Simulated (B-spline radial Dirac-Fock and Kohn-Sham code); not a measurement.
## L-shell conversion coefficients of No against transition energy

Model: a Dirac-Hartree-Slater potential of the neutral atom with a Latter tail (no hole, which puts coefficients of high multipoles low close above an edge), finite nucleus with surface currents. Program: a B-spline atomic structure program. Subshells within 1 keV of threshold and pair formation are left out.

| energy (keV) | E1 | E3 | M1 | M2 | M4 | M5 |
| --- | --- | --- | --- | --- | --- | --- |
| 32.3 | 2.17 | 271000 | 274 | 22600 | 1.07e+08 | 2.01e+09 |
| 45.3 | 0.931 | 40700 | 101 | 4680 | 8.87e+06 | 1.67e+08 |
| 49.9 | 0.728 | 23700 | 75.7 | 3000 | 4.39e+06 | 8.04e+07 |
| 50 | 0.725 | 23400 | 75.3 | 2970 | 4.33e+06 | 7.92e+07 |
| 52.6 | 0.637 | 17600 | 64.9 | 2360 | 3.00e+06 | 5.39e+07 |
| 65.3 | 0.367 | 5290 | 34.4 | 891 | 639000 | 1.03e+07 |
| 100 | 0.124 | 508 | 9.92 | 139 | 33400 | 409000 |
| 101 | 0.121 | 482 | 9.64 | 133 | 31200 | 379000 |
| 107 | 0.105 | 352 | 8.15 | 104 | 21200 | 247000 |
| 138 | 0.0555 | 90.5 | 3.91 | 36.2 | 3980 | 38000 |
| 148 | 0.0467 | 62.6 | 3.20 | 27.2 | 2540 | 22900 |
| 200 | 0.0225 | 13.3 | 1.36 | 8.29 | 395 | 2760 |
| 221 | 0.0178 | 8.06 | 1.02 | 5.66 | 219 | 1400 |
| 243 | 0.0143 | 5.05 | 0.781 | 3.96 | 126 | 745 |
| 274 | 0.0109 | 2.82 | 0.557 | 2.54 | 63.9 | 340 |
| 375 | 0.00548 | 0.663 | 0.232 | 0.837 | 11.9 | 48.8 |
| 414 | 0.00446 | 0.430 | 0.176 | 0.598 | 7.25 | 27.3 |
| 443 | 0.00388 | 0.322 | 0.146 | 0.476 | 5.19 | 18.6 |
| 484 | 0.00325 | 0.222 | 0.115 | 0.356 | 3.40 | 11.3 |
| 500 | 0.00304 | 0.195 | 0.105 | 0.320 | 2.91 | 9.47 |
| 844 | 0.00114 | 0.0280 | 0.0249 | 0.0631 | 0.304 | 0.694 |
| 875 | 0.00107 | 0.0248 | 0.0226 | 0.0568 | 0.264 | 0.590 |
| 1000 | 0.000848 | 0.0162 | 0.0157 | 0.0386 | 0.158 | 0.329 |
| 1060 | 0.000767 | 0.0135 | 0.0134 | 0.0326 | 0.128 | 0.257 |
| 1230 | 0.000595 | 0.00874 | 0.00888 | 0.0215 | 0.0751 | 0.141 |
| 2000 | 0.000264 | 0.00245 | 0.00229 | 0.00580 | 0.0156 | 0.0244 |

Problem. How fast do they fall between 1060 and 2000 keV?

Solution. As powers of the energy: E1 E^-1.68, E3 E^-2.70, M1 E^-2.78, M2 E^-2.72, M4 E^-3.32, M5 E^-3.71.

Values without a named source are computed, but for edge energies of neutral atoms, which are taken from tables.
